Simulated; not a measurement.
Ir IV, configuration [Kr] 4d10 4f14 5s2 5p5 5d6 5f1 (not the ground configuration). All-electron calculation, Dirac Kohn-Sham, PBE, spin-unpolarised, spherical densities, finite nucleus; open shells fill j = l - 1/2 first; Fermi nuclear charge, rms radius 5.4032 fm. Program: a radial shooting solver on a logarithmic mesh with Libxc functionals.

Unscreened Slater integrals over Kohn-Sham orbitals (hartree). Large and small components are both included. Empty in this configuration: 5f7/2.

integral,value
"F0(5f5/2,5f5/2)",0.24496
"F2(5f5/2,5f5/2)",0.12581
"F4(5f5/2,5f5/2)",0.081428
"F0(5f5/2,5d5/2)",0.31254
"F2(5f5/2,5d5/2)",0.095925
"F4(5f5/2,5d5/2)",0.049869
"G1(5f5/2,5d5/2)",0.079249
"G3(5f5/2,5d5/2)",0.047308
"G5(5f5/2,5d5/2)",0.033039
"F0(5f5/2,5d3/2)",0.31330
"F2(5f5/2,5d3/2)",0.093211
"G1(5f5/2,5d3/2)",0.074621
"G3(5f5/2,5d3/2)",0.044589
"F0(5f5/2,5p3/2)",0.31869
"F2(5f5/2,5p3/2)",0.069046
"G2(5f5/2,5p3/2)",0.027336
"G4(5f5/2,5p3/2)",0.018324
"F0(5f5/2,5f7/2)",0.24431
"F2(5f5/2,5f7/2)",0.12560
"F4(5f5/2,5f7/2)",0.081323
"G2(5f5/2,5f7/2)",0.12559
"G4(5f5/2,5f7/2)",0.081316
"G6(5f5/2,5f7/2)",0.059295
"F0(5d5/2,5d5/2)",0.60303
"F2(5d5/2,5d5/2)",0.31777
"F4(5d5/2,5d5/2)",0.21214
"F0(5d5/2,5d3/2)",0.61094
"F2(5d5/2,5d3/2)",0.32169
"G2(5d5/2,5d3/2)",0.32132
"G4(5d5/2,5d3/2)",0.21456
"F0(5d5/2,5p3/2)",0.67567
"F2(5d5/2,5p3/2)",0.34159
"G1(5d5/2,5p3/2)",0.41545
"G3(5d5/2,5p3/2)",0.25835
"F0(5d5/2,5f7/2)",0.31077
"F2(5d5/2,5f7/2)",0.094533
"F4(5d5/2,5f7/2)",0.048901
"G1(5d5/2,5f7/2)",0.077107
"G3(5d5/2,5f7/2)",0.046075
"G5(5d5/2,5f7/2)",0.032195
"F0(5d3/2,5d3/2)",0.61925
"F2(5d3/2,5d3/2)",0.32622
"F0(5d3/2,5p3/2)",0.68755
"F2(5d3/2,5p3/2)",0.35148
"G1(5d3/2,5p3/2)",0.43355
"G3(5d3/2,5p3/2)",0.26959
"F0(5d3/2,5f7/2)",0.31150
"F2(5d3/2,5f7/2)",0.091821
"G3(5d3/2,5f7/2)",0.043359
"G5(5d3/2,5f7/2)",0.030318
"F0(5p3/2,5p3/2)",0.78951
"F2(5p3/2,5p3/2)",0.42695
"F0(5p3/2,5f7/2)",0.31674
"F2(5p3/2,5f7/2)",0.067764
"G2(5p3/2,5f7/2)",0.026174
"G4(5p3/2,5f7/2)",0.017573
"F0(5f7/2,5f7/2)",0.24367
"F2(5f7/2,5f7/2)",0.12540
"F4(5f7/2,5f7/2)",0.081226
"F6(5f7/2,5f7/2)",0.059240

The calculation behind this took 0.21 s of wall time on one thread (processor not recorded).
